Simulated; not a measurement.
Ra31+, 57 electrons, occupied as [Kr] 4d10 4f11. Method: scalar-relativistic Kohn-Sham, exchange-only LDA, spin-polarised, spherical densities, point nucleus; open shells are filled with parallel spins first (spin-orbit coupling, left out, can overturn this in heavy ions); computed with a radial shooting solver on a logarithmic mesh with Libxc functionals.

Radial electron density D(r) = 4 pi r^2 rho(r):

r (bohr),D(r) (e/bohr),spin D(r)
0.0008225,13.49,-0.000115
0.001046,18.73,-0.000159
0.001329,25.70,-0.000216
0.001703,35.14,-0.000293
0.002165,46.71,-0.000383
0.002753,60.72,-0.000490
0.003528,77.27,-0.000611
0.004485,94.08,-0.000730
0.005747,110.0,-0.000845
0.007306,121.1,-0.000955
0.009287,125.3,-0.00111
0.0119,121.5,-0.00144
0.01513,113.8,-0.00214
0.01939,110.4,-0.00350
0.02465,120.4,-0.00532
0.03133,143.9,-0.00660
0.04015,166.5,-0.00416
0.05104,166.3,0.0102
0.06489,145.2,0.0629
0.08315,133.9,0.251
0.1057,150.7,0.795
0.1355,158.0,2.15
0.1722,123.6,4.53
0.2189,92.05,7.50
0.2805,99.91,9.43
0.3566,98.32,8.48
0.4533,59.40,5.23
0.5809,19.10,1.97
0.7385,3.275,0.424
0.9464,0.2372,0.0392
1.203,0.007247,0.00143

D(r) has 4 maxima, at r = 0.00936, 0.0453, 0.126, 0.316 bohr, and minima at 0.0186, 0.0805, 0.232 bohr, inside which lie 1.86, 10.96, 30.44 electrons.

The run behind this took 0.22 s on one thread (processor not recorded).
